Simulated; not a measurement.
Nudged elastic band run: C₂H₆AlNO

Input:

```yaml
crystal:
  periodic: [false, false, false]
  atoms:
    - { symbol: C, position_ang: [-0.694481, 2.286981, 0.951245] }
    - { symbol: O, position_ang: [-0.126849, 1.128425, 0.464858] }
    - { symbol: Al, position_ang: [0.204816, -0.362023, -0.149391] }
    - { symbol: C, position_ang: [1.175488, -1.880657, -0.766809] }
    - { symbol: "N", position_ang: [-0.339538, -1.857644, -0.776997] }
    - { symbol: H, position_ang: [-0.578588, 3.102776, 0.234995] }
    - { symbol: H, position_ang: [-1.761403, 2.154216, 1.145381] }
    - { symbol: H, position_ang: [-0.213525, 2.586276, 1.884489] }
    - { symbol: H, position_ang: [1.618703, -2.629273, -0.105011] }
    - { symbol: H, position_ang: [1.640241, -1.945401, -1.754092] }
    - { symbol: H, position_ang: [-0.859664, -2.640576, -1.108068] }
basis:
  gaussian: { orbitals: def2-SVP }
hamiltonian:
  xc: hf
neb:
  order_check: false
  images: 5
  f_tol: 0.03
  max_iterations: 60
  final_atoms:
    - { symbol: C, position_ang: [-0.52655665, 1.43598377, 1.18970932] }
    - { symbol: O, position_ang: [-0.12565982, 1.7827881, -0.1967657] }
    - { symbol: Al, position_ang: [0.03760236, -0.12840413, 0.18808618] }
    - { symbol: C, position_ang: [1.05325013, -1.5869106, -0.52539163] }
    - { symbol: "N", position_ang: [-0.44070995, -1.53618102, -0.68226874] }
    - { symbol: H, position_ang: [-0.52988302, 2.5295691, -0.61436606] }
    - { symbol: H, position_ang: [-1.58800859, 1.63376433, 1.32854747] }
    - { symbol: H, position_ang: [0.06955535, 2.00817935, 1.89520442] }
    - { symbol: H, position_ang: [1.42728698, -2.42214749, 0.0741215] }
    - { symbol: H, position_ang: [1.61932026, -1.52450276, -1.45983489] }
    - { symbol: H, position_ang: [-0.93099705, -2.24903865, -1.17644189] }
  initial_path:
    images:
      - { positions_ang: [[-0.694481, 2.286981, 0.951245], [-0.126849, 1.128425, 0.464858], [0.204816, -0.362023, -0.149391], [1.175488, -1.880657, -0.766809], [-0.339538, -1.857644, -0.776997], [-0.578588, 3.102776, 0.234995], [-1.761403, 2.154216, 1.145381], [-0.213525, 2.586276, 1.884489], [1.618703, -2.629273, -0.105011], [1.640241, -1.945401, -1.754092], [-0.859664, -2.640576, -1.108068]] }
      - { positions_ang: [[-0.67291234, 2.1584825, 0.98008949], [-0.14670069, 1.34715534, 0.21774626], [0.16880788, -0.2441437, -0.30597097], [1.15539509, -1.81038607, -0.73281674], [-0.33926537, -1.84135143, -0.90947992], [-0.55455502, 3.03291803, 0.24135432], [-1.71565023, 1.91041813, 1.15094576], [-0.10929787, 2.2643186, 1.85000111], [1.48281929, -2.48656906, 0.04359995], [1.68865681, -1.90268557, -1.6534714], [-0.89209756, -2.48505677, -0.86139785]] }
      - { positions_ang: [[-0.65134367, 2.02998399, 1.00893397], [-0.16655237, 1.56588568, -0.02936549], [0.13279977, -0.1262644, -0.46255095], [1.13530219, -1.74011513, -0.69882448], [-0.33899275, -1.82505887, -1.04196283], [-0.53052203, 2.96306007, 0.24771365], [-1.66989746, 1.66662027, 1.15651052], [-0.00507073, 1.9423612, 1.81551321], [1.34693558, -2.34386513, 0.1922109], [1.73707261, -1.85997014, -1.55285079], [-0.92453113, -2.32953754, -0.6147277]] }
      - { positions_ang: [[-0.62977501, 1.90148549, 1.03777846], [-0.18640406, 1.78461602, -0.27647723], [0.09679165, -0.0083851, -0.61913092], [1.11520928, -1.6698442, -0.66483222], [-0.33872012, -1.8087663, -1.17444575], [-0.50648905, 2.8932021, 0.25407297], [-1.62414468, 1.4228224, 1.16207528], [0.0991564, 1.6204038, 1.78102532], [1.21105186, -2.20116119, 0.34082185], [1.78548842, -1.81725472, -1.45223019], [-0.95696469, -2.17401831, -0.36805756]] }
      - { positions_ang: [[-0.59536889, 1.74631825, 1.08842208], [-0.16615598, 1.78400671, -0.24990672], [0.07706188, -0.04839144, -0.35005855], [1.09455623, -1.64219966, -0.61835203], [-0.37271673, -1.71790454, -1.01038675], [-0.51428704, 2.7719911, -0.03540671], [-1.61209932, 1.49313638, 1.21756601], [0.08928939, 1.74966232, 1.81908502], [1.28313024, -2.27482329, 0.25192173], [1.73009903, -1.71967073, -1.45476509], [-0.94830881, -2.19902509, -0.637519]] }
      - { positions_ang: [[-0.56096277, 1.59115101, 1.1390657], [-0.1459079, 1.78339741, -0.22333621], [0.05733212, -0.08839779, -0.08098619], [1.07390318, -1.61455513, -0.57187183], [-0.40671334, -1.62704278, -0.84632774], [-0.52208503, 2.6507801, -0.32488638], [-1.60005396, 1.56345035, 1.27305674], [0.07942237, 1.87892084, 1.85714472], [1.35520861, -2.34848539, 0.16302162], [1.67470965, -1.62208675, -1.45729999], [-0.93965293, -2.22403187, -0.90698044]] }
      - { positions_ang: [[-0.52655665, 1.43598377, 1.18970932], [-0.12565982, 1.7827881, -0.1967657], [0.03760236, -0.12840413, 0.18808618], [1.05325013, -1.5869106, -0.52539163], [-0.44070995, -1.53618102, -0.68226874], [-0.52988302, 2.5295691, -0.61436606], [-1.58800859, 1.63376433, 1.32854747], [0.06955535, 2.00817935, 1.89520442], [1.42728698, -2.42214749, 0.0741215], [1.61932026, -1.52450276, -1.45983489], [-0.93099705, -2.24903865, -1.17644189]] }
```

Command:

```bash
$ dft run input.yaml --threads 2 --pin off --max-ram 3072MiB --backend cpu --events-out ev --progress --plain --runs-dir out
```

Output, in part (warnings, iteration lines, the closing report on the highest movable image, with atoms numbered from 0):

```
NEB end point (image 0): max|allowed force component| = 1.194e-2 eV/Å (the criterion of neb.relax_end_points is 1.000e-2)
NEB end point (image 6): max|allowed force component| = 8.448e-3 eV/Å (the criterion of neb.relax_end_points is 1.000e-2)
NEB iter   1: max|band force component| = 1.621e1 eV/Å  barrier→ = 7.0338 eV  barrier← = 5.3910 eV  Δτ_max = 0.1954 Å  (281 SCF iters)
NEB iter   2: max|band force component| = 4.831e0 eV/Å  barrier→ = 4.2582 eV  barrier← = 2.6154 eV  Δτ_max = 0.1998 Å  (172 SCF iters)
NEB iter   3: max|band force component| = 2.492e0 eV/Å  barrier→ = 3.3473 eV  barrier← = 1.7044 eV  Δτ_max = 0.1927 Å  (169 SCF iters)
NEB iter   4: max|band force component| = 1.528e0 eV/Å  barrier→ = 2.9598 eV  barrier← = 1.3169 eV  Δτ_max = 0.2000 Å  (171 SCF iters)
NEB iter   5: max|band force component| = 1.477e0 eV/Å  barrier→ = 2.7280 eV  barrier← = 1.0852 eV  Δτ_max = 0.1113 Å  (168 SCF iters)
NEB iter   6: max|band force component| = 1.143e0 eV/Å  barrier→ = 2.5363 eV  barrier← = 0.8935 eV  Δτ_max = 0.1987 Å  (171 SCF iters)
NEB iter   7: max|band force component| = 1.178e0 eV/Å  barrier→ = 2.3852 eV  barrier← = 0.7423 eV  Δτ_max = 0.0996 Å  (167 SCF iters)
NEB iter   8: max|band force component| = 5.653e-1 eV/Å  barrier→ = 2.4037 eV  barrier← = 0.7609 eV  Δτ_max = 0.1881 Å  (170 SCF iters)
NEB iter   9: max|band force component| = 6.281e-1 eV/Å  barrier→ = 2.4400 eV  barrier← = 0.7972 eV  Δτ_max = 0.0991 Å  (167 SCF iters)
NEB iter  10: max|band force component| = 6.132e0 eV/Å  barrier→ = 2.5182 eV  barrier← = 0.8753 eV  CI = image 3  Δτ_max = 0.1002 Å  (169 SCF iters)
NEB iter  11: max|band force component| = 5.977e0 eV/Å  barrier→ = 2.7243 eV  barrier← = 1.0815 eV  CI = image 3  Δτ_max = 0.2000 Å  (168 SCF iters)
NEB iter  12: max|band force component| = 6.147e0 eV/Å  barrier→ = 4.0033 eV  barrier← = 2.3604 eV  CI = image 3  Δτ_max = 0.2000 Å  (165 SCF iters)
NEB iter  13: max|band force component| = 2.059e0 eV/Å  barrier→ = 4.7107 eV  barrier← = 3.0679 eV  CI = image 3  Δτ_max = 0.1539 Å  (169 SCF iters)
NEB iter  14: max|band force component| = 1.206e0 eV/Å  barrier→ = 4.6288 eV  barrier← = 2.9860 eV  CI = image 3  Δτ_max = 0.1019 Å  (170 SCF iters)
NEB iter  15: max|band force component| = 5.467e-1 eV/Å  barrier→ = 4.5385 eV  barrier← = 2.8957 eV  CI = image 3  Δτ_max = 0.1697 Å  (174 SCF iters)
NEB iter  16: max|band force component| = 8.393e-1 eV/Å  barrier→ = 4.4634 eV  barrier← = 2.8206 eV  CI = image 3  Δτ_max = 0.0636 Å  (170 SCF iters)
NEB iter  17: max|band force component| = 1.885e-1 eV/Å  barrier→ = 4.4666 eV  barrier← = 2.8238 eV  CI = image 3  Δτ_max = 0.0243 Å  (178 SCF iters)
NEB iter  18: max|band force component| = 2.159e-1 eV/Å  barrier→ = 4.4626 eV  barrier← = 2.8197 eV  CI = image 3  Δτ_max = 0.0122 Å  (170 SCF iters)
NEB iter  19: max|band force component| = 9.129e-2 eV/Å  barrier→ = 4.4609 eV  barrier← = 2.8181 eV  CI = image 3  Δτ_max = 0.0244 Å  (154 SCF iters)
NEB iter  20: max|band force component| = 8.790e-2 eV/Å  barrier→ = 4.4589 eV  barrier← = 2.8161 eV  CI = image 3  Δτ_max = 0.0175 Å  (177 SCF iters)
NEB iter  21: max|band force component| = 6.002e-2 eV/Å  barrier→ = 4.4586 eV  barrier← = 2.8157 eV  CI = image 3  Δτ_max = 0.0204 Å  (152 SCF iters)
NEB iter  22: max|band force component| = 3.977e-2 eV/Å  barrier→ = 4.4585 eV  barrier← = 2.8157 eV  CI = image 3  Δτ_max = 0.0243 Å  (154 SCF iters)
NEB iter  23: max|band force component| = 7.307e-2 eV/Å  barrier→ = 4.4585 eV  barrier← = 2.8157 eV  CI = image 3  Δτ_max = 0.0121 Å  (146 SCF iters)
NEB iter  24: max|band force component| = 2.436e-2 eV/Å  barrier→ = 4.4585 eV  barrier← = 2.8156 eV  CI = image 3  Δτ_max = 0.0000 Å  (327 SCF iters)
Total energy: -12246.43154097 eV, -450.0480582014 hartree
Atom 0 at    -0.530133     1.582936     0.982266 Å, force     0.001050     0.001268     0.001124 eV/Å
Atom 1 at    -0.199500     1.775135    -0.587763 Å, force     0.001444    -0.003530     0.000812 eV/Å
Atom 2 at     0.041759     0.049694    -0.231952 Å, force    -0.001679     0.000718    -0.002768 eV/Å
Atom 3 at     1.037653    -1.559967    -0.475008 Å, force     0.000270     0.000275     0.000389 eV/Å
Atom 4 at    -0.446653    -1.513476    -0.748286 Å, force     0.001496    -0.000047    -0.001123 eV/Å
Atom 5 at    -0.581469     2.552295     0.278929 Å, force    -0.001663     0.002373     0.001444 eV/Å
Atom 6 at    -1.580367     1.482192     1.221685 Å, force    -0.000294     0.000008    -0.000691 eV/Å
Atom 7 at     0.262514     1.873043     1.657713 Å, force    -0.000033    -0.000463    -0.000123 eV/Å
Atom 8 at     1.335024    -2.220544     0.344260 Å, force     0.000017     0.000330     0.000213 eV/Å
Atom 9 at     1.661026    -1.757972    -1.351158 Å, force    -0.000733    -0.000961    -0.000213 eV/Å
Atom 10 at    -0.934653    -2.320236    -1.070086 Å, force     0.000125     0.000029     0.000935 eV/Å
Dipole moment:    -0.233580     0.574879     0.416100 e Å
```

The run converged. Neighbouring images differ by up to 4.1 eV, so the band resolves the path poorly. A vibrational analysis at the climbing image gives one clearly imaginary mode, 1957i cm⁻¹: a first-order saddle point. The orbitals stay closed-shell, which can raise the energy where a bond breaks towards radicals; this wasn't checked here.

Final band (atoms are numbered from 1 in the order of the input):

| image | path coordinate (Å) | energy (eV) | C1–H6 (Å) | C1–Al3 (Å) | O2–H6 (Å) |
| --- | --- | --- | --- | --- | --- |
| 0 | 0.00 | 0.00 | 1.09 | 3.01 | 2.04 |
| 1 | 1.02 | 0.04 | 1.09 | 2.93 | 2.04 |
| 2 | 2.04 | 0.33 | 1.07 | 2.62 | 1.96 |
| 3 | 3.06 | 4.46 | 1.20 | 2.04 | 1.23 |
| 4 | 3.58 | 2.47 | 1.75 | 1.90 | 0.94 |
| 5 | 4.11 | 1.70 | 2.07 | 1.93 | 0.94 |
| 6 | 4.64 | 1.64 | 2.11 | 1.94 | 0.95 |

Time of the run: 2.4 min on 2 threads of Arm Neoverse V1 (shared host), peak memory 0.2 GiB.
